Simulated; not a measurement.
Ti(1,3-C5H3Me2)Cl3 (C₇H₉Cl₃Ti). Charge 0, multiplicity 1. Geometry r2SCAN-D4/def2-SVP, basis def2-TZVP.

```csv
atom,x (Å),y (Å),z (Å)
Ti1,0.899,1.156,0.230
C2,-2.233,0.676,1.332
C3,-1.233,0.169,0.345
C4,-0.269,-0.856,0.568
C5,0.528,-1.015,-0.601
C6,1.675,-1.957,-0.771
C7,0.037,-0.085,-1.566
C8,-1.037,0.637,-0.989
H9,-2.510,1.717,1.115
H10,-3.150,0.063,1.299
H11,-1.837,0.629,2.358
H12,-0.125,-1.391,1.506
H13,1.315,-2.939,-1.124
H14,2.396,-1.572,-1.507
H15,2.203,-2.115,0.181
H16,0.466,0.083,-2.554
H17,-1.582,1.459,-1.454
Cl18,0.045,3.203,0.392
Cl19,2.719,1.398,-1.025
Cl20,1.694,0.740,2.265
```

```json
{"run": "A", "HOMO (eV)": "-6.59", "LUMO (eV)": "-3.58"}
{"run": "B", "HOMO (eV)": "-7.24", "LUMO (eV)": "-2.95"}
{"run": "C", "HOMO (eV)": "-6.37", "LUMO (eV)": "-3.61"}
{"run": "D", "HOMO (eV)": "-7.46", "LUMO (eV)": "-2.72"}
```

B3LYP takes the VWN-RPA correlation.

Task: The runs used B3LYP, PBE, PBE0, r2SCAN. Estimate which is which.

Result: A r2SCAN (0 % exact exchange); B B3LYP (20 % exact exchange); C PBE (0 % exact exchange); D PBE0 (25 % exact exchange). Exact exchange lowers occupied and raises empty levels; among semilocal functionals meta-GGAs tend to open the gap a little, and such runs are hard to tell apart. The gap grows from 2.76 eV (PBE) to 4.74 eV (PBE0).

Run times: 4 timed runs behind this (inputs of 20 atoms) took 4.3 to 17 s of wall time each, on 6 threads of Intel Xeon 6975P-C. Of these: r2SCAN-D4/def2-TZVP single point, 7 s. Launch command: `dft run in.yaml --threads 6 --pin off --events-out ev --progress --plain --max-ram 7833MiB`. The hosts were shared, so the times are rough. The program was a development build.
